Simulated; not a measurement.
The numbers below are computed, except where a source is named.
The berkelium ion Bk76+, 21 electrons, occupied as [Ar] 3d3.

Level of theory: Dirac Kohn-Sham, PBE, spin-unpolarised, spherical densities, finite nucleus; open shells fill j = l - 1/2 first; Fermi nuclear charge, rms radius 5.82 fm (estimated from 0.836 A^(1/3) + 0.57 fm) (a radial shooting solver on a logarithmic mesh with Libxc functionals).

Energy parts (hartree):
part                       energy
total                 -25388.0633
kinetic                33491.2590
electron-nucleus      -61233.6425
Hartree                 2642.4881
exchange-correlation    -288.1679

Orbitals (lengths in bohr, moments of r in powers of bohr; <r^-3> diverges for s and p1/2):
| orbital | occ. | eigenvalue (hartree) | <r^2> | <1/r> | <r^-3> | small-component weight |
|---|---|---|---|---|---|---|
| 1s1/2 | 2 | -5075.064 | 0.0002248 | 135.1 | - | 1.44e-01 |
| 2s1/2 | 2 | -1151.748 | 0.003242 | 34.79 | - | 3.47e-02 |
| 2p1/2 | 2 | -1123.599 | 0.002200 | 34.76 | - | 3.48e-02 |
| 2p3/2 | 4 | -937.8514 | 0.003324 | 24.40 | 43540 | 2.89e-02 |
| 3s1/2 | 2 | -442.3992 | 0.01944 | 13.23 | - | 1.31e-02 |
| 3p1/2 | 2 | -431.0435 | 0.01715 | 13.15 | - | 1.31e-02 |
| 3p3/2 | 4 | -382.6323 | 0.02203 | 10.34 | 12520 | 1.14e-02 |
| 3d3/2 | 3 | -367.1583 | 0.01597 | 10.19 | 2279 | 1.12e-02 |
| 3d5/2 | 0 | -357.1300 | 0.01722 | 9.657 | 1702 | 1.08e-02 |

The highest occupied level is 3d3/2 at -9990.9 eV. The electron density at the nucleus is 9.374e+06 e/bohr^3. The density falls to 0.001 e/bohr^3 at r = 0.45 bohr. For comparison, the ionisation energy in NIST's Atomic Spectra Database is 10070 eV (theoretical). In exact Kohn-Sham theory the highest level is minus the ionisation energy, but local and semilocal functionals leave it too shallow, through self-interaction and a potential that decays too fast; potentials with the right tail come closer. Summed over all electrons, <r^2> = 0.2339 bohr^2, which gives a Langevin (diamagnetic) susceptibility term of -0.185 x 10^-6 cm^3/mol.

Beside tabulated values, note that spin-unpolarised runs miss the spin-polarisation part of the exchange energy of open shells.

The run behind this took 0.07 s on one thread (processor not recorded).
